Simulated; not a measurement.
Results of a calculation; reference values are marked as such.
Valence configurations of Am (all share [Rn]). Level of theory: Dirac Kohn-Sham, BLYP, spin-unpolarised, spherical densities, point nucleus; open shells fill j = l - 1/2 first (a radial shooting solver on a logarithmic mesh with Libxc functionals). Energies are relative to 5f7 7s2; eigenvalues in eV.

| valence | E (eV) | e(5f5/2) | e(5f7/2) | e(6d3/2) | e(7p1/2) | e(7s1/2) |
|---|---|---|---|---|---|---|
| 5f7 7s2 | 0.000 | -2.528 | -1.396 | - | - | -3.774 |
| 5f6 6d1 7s2 | 1.195 | -5.741 | - | -2.169 | - | -4.251 |
| 5f7.5 7s1 7p0.5 | 2.709 | -1.444 | -0.362 | - | -1.359 | -3.798 |
| 5f7 7s1 7p1 | 2.630 | -3.663 | -2.525 | - | -1.763 | -4.485 |
| 5f7 6d1 7s1 | 2.527 | -1.986 | -0.860 | -1.045 | - | -3.614 |
| 5f7.5 6d1 7p0.5 | 5.340 | -1.158 | -0.083 | -1.092 | -1.379 | - |
| 5f7 7p2 | 5.437 | -4.675 | -3.533 | - | -2.196 | - |
| 5f6.5 6d1 7p1.5 | 5.572 | -5.231 | -4.050 | -2.703 | -2.003 | - |

NIST lists [Rn] 5f7 7s2 as the ground configuration; this level of theory agrees among the configurations tried. The energies are those of spherical spin-averaged densities, not of single terms. No valid solution was reached for [Rn] 5f8 7s1; [Rn] 5f7.5 7s1.5.

Time and hardware: 10 timed runs behind this (2 unconverged or failed) lasted 0.22 to 2.1 s of wall time each (median 0.26 s), on one thread (processor not recorded).
